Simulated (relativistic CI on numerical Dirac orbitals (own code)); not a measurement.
**One change at a time: Cm70+**

Base calculation: Dirac-Coulomb-Breit CI, separate exchange-only KLI orbitals for each configuration, a model potential for QED, unscaled Slater integrals.

Configuration list (outside the closed core [Ne]): 3s2 3p6 3d8, 3s2 3p5 3d9, 3s2 3p4 3d10, 3s 3p6 3d9, 3p6 3d10, 3s 3p5 3d10, 3s2 3p6 3d7 4s, 3s2 3p6 3d7 4p, 3s2 3p4 3d9 4s, 3s2 3p6 3d7 4d, 3s2 3p5 3d8 4s, 3s2 3p4 3d9 4p, 3s2 3p6 3d7 4f, 3s2 3p4 3d9 4d, 3s2 3p5 3d8 4p, 3s2 3p6 3d6 4s2. Levels of other configurations are missing.

Variants: (1) P86 correlation estimate; (2) configuration mixing switched off; (3) one mean potential for all configurations. Shifts of the energy above 3s2 3p6 3d8 3F_4, in eV, for the lowest level and the first level of each name with at least 55 % of one term (blank where a level changes its place among those of its configuration and J or its character, or is not in the variant):

```tsv
Level	Base	Δ(1)	Δ(2)	Δ(3)
3s2 3p6 3d8 3F_4	0.00	0.00	0.00	0.00
3s2 3p6 3d8 1S_0	42.89	0.00	+2.06	-0.01
3s2 3p6 3d8 3F_3	230.88	0.00	-0.10	+0.02
3s2 3p6 3d8 1G_4	250.48	0.00	-0.09	+0.02
3s2 3p6 3d8 3P_1	252.86	0.00	+0.39	+0.01
3s2 3p6 3d8 3F_2	471.80	0.00	+0.12	+0.04
3s2 3p6 3d8 3P_0	506.61	0.00	+1.35	+0.03
3s2 3p5 3d9 3F°_4	748.85	+0.38	+0.18	-0.42
3s2 3p5 3d9 3D°_3	785.69	+0.38	+0.89	-0.41
3s2 3p5 3d9 1P°_1	801.46	+0.38	+1.81	-0.41
3s2 3p5 3d9 3P°_0	1012.51	+0.38	+0.91	-0.41
3s2 3p4 3d10 3P_2	1544.28	+0.71	+0.25	-0.70
3s2 3p4 3d10 1S_0	1574.23	+0.71	-1.39	-0.69
3s2 3p5 3d9 3F°_2	2156.25	+0.38	+0.47	-0.41
3s 3p6 3d9 3D_3	2307.97	+0.56	-0.31	-0.25
3s 3p6 3d9 3D_1	2543.62	+0.56	-0.30	-0.26
3s2 3p4 3d10 3P_1	2713.81	+0.71	-0.57	-0.77
3s2 3p4 3d10 1D_2	2733.91	+0.70	-8.38	-0.75
3s 3p5 3d10 3P°_2	3058.74	+0.88	-0.78	-0.33
3s 3p5 3d10 1P°_1	3109.78	+0.88	-2.10	-0.31
3s2 3p6 3d7 4s 5F_4	3316.04	+1.63	+0.51	-0.03
3s2 3p6 3d7 4s 3H_6	3335.33	+1.63	+0.22	-0.10
```

At this charge energies of transitions that change n are usually good to better than 1 %, and those within a shell (Δn = 0) to a few per cent.

Ionisation energy from the two ground configurations alone: base 8623.05 eV; P86 correlation estimate 8625.35 eV. The NIST ASD value (theoretical) is 8620 eV.

LS names give the leading component of a level, which can be under half, so a name can repeat, a term be missing and a line seem to break the LS rules.

Time and hardware: 4 timed runs behind this took 0.8 to 1.1 s of wall time each, on one thread (processor not recorded).
